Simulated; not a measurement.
Po+, 83 electrons, occupied as [Hg] 6p3 (the NIST ground configuration). Calculated with a radial shooting solver on a logarithmic mesh with Libxc functionals: non-relativistic Kohn-Sham, LDA (Slater exchange, VWN5 correlation), spin-unpolarised, spherical densities, point nucleus; relativity is left out, which matters for an element this heavy.

Unscreened Slater integrals over Kohn-Sham orbitals (hartree). Empty in this configuration: 7s.

integral,value
"F0(6p,6p)",0.33704
"F2(6p,6p)",0.18306
"F0(6p,6s)",0.36357
"G1(6p,6s)",0.24252
"F0(6p,5d)",0.41853
"F2(6p,5d)",0.12329
"G1(6p,5d)",0.038253
"G3(6p,5d)",0.035002
"F0(6p,5p)",0.42634
"F2(6p,5p)",0.10125
"G0(6p,5p)",0.016855
"G2(6p,5p)",0.022914
"F0(6p,7s)",0.19707
"G1(6p,7s)",0.019364
"F0(6s,6s)",0.39966
"F0(6s,5d)",0.48392
"G2(6s,5d)",0.064476
"F0(6s,5p)",0.49582
"G1(6s,5p)",0.032388
"F0(6s,7s)",0.20149
"G0(6s,7s)",0.010347
"F0(5d,5d)",0.78056
"F2(5d,5d)",0.41086
"F4(5d,5d)",0.27628
"F0(5d,5p)",0.84689
"F2(5d,5p)",0.44085
"G1(5d,5p)",0.55365
"G3(5d,5p)",0.34623
"F0(5d,7s)",0.21287
"G2(5d,7s)",0.0077283
"F0(5p,5p)",0.93583
"F2(5p,5p)",0.50560
"F0(5p,7s)",0.21471
"G1(5p,7s)",0.0046425
"F0(7s,7s)",0.16095

Derived for the open shells (J is the average intra-shell exchange parameter used in DFT+U). 6p: J = F2/5 = 0.03661 hartree.

Timing: the run behind this took 0.12 s on one thread (processor not recorded).
